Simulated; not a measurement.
Basis sets compared for InMe3 (C₃H₉In). Charge 0, multiplicity 1. Geometry PBE-D4/def2-SVP. The program on 2 threads of Intel Xeon Platinum 8488C on a shared host; times are rough, and most runs start from earlier orbitals.

Cartesian coordinates in Å:
```
C -0.5933 0.5846 -2.0291
C 0.0709 -2.1221 0.5534
C 0.5290 1.5372 1.4740
In 0.0062 -0.0003 -0.0012
H -0.5302 1.6792 -2.1808
H -1.6364 0.2568 -2.2170
H 0.0542 0.0787 -2.7741
H -0.6682 -2.3180 1.3572
H 1.0735 -2.3777 0.9529
H -0.1538 -2.7820 -0.3064
H 0.8497 1.0960 2.4373
H -0.3477 2.1927 1.6544
H 1.3462 2.1748 1.0793
```

In the def2 sets In takes a core potential; there is no spin–orbit coupling.

Binding counts from free atoms (C triplet, In doublet, H doublet) in the same basis, without a counterpoise term.

```tsv
level	functions	energy (Eh)	HOMO (eV)	LUMO (eV)	binding per atom (eV)	wall time
PBE-D4/def2-SVP	113	-309.5785	-5.76	-1.54	3.61	1.1 s
PBE0-D4/def2-SVP	113	-309.6075	-6.94	-0.82	3.59	1.5 s
```

Problem. Estimate the rows for PBE-D4/def2-TZVP (with forces), PBE0-D4/def2-TZVP.

Solution. 
```
                         level  functions  energy (Eh)  HOMO (eV)  LUMO (eV)  binding per atom (eV)  wall time
PBE-D4/def2-TZVP (with forces)        197    -309.7256      -5.86      -1.63                   3.61      2.6 s
             PBE0-D4/def2-TZVP        197    -309.7480      -6.99      -0.90                   3.58        3 s
```
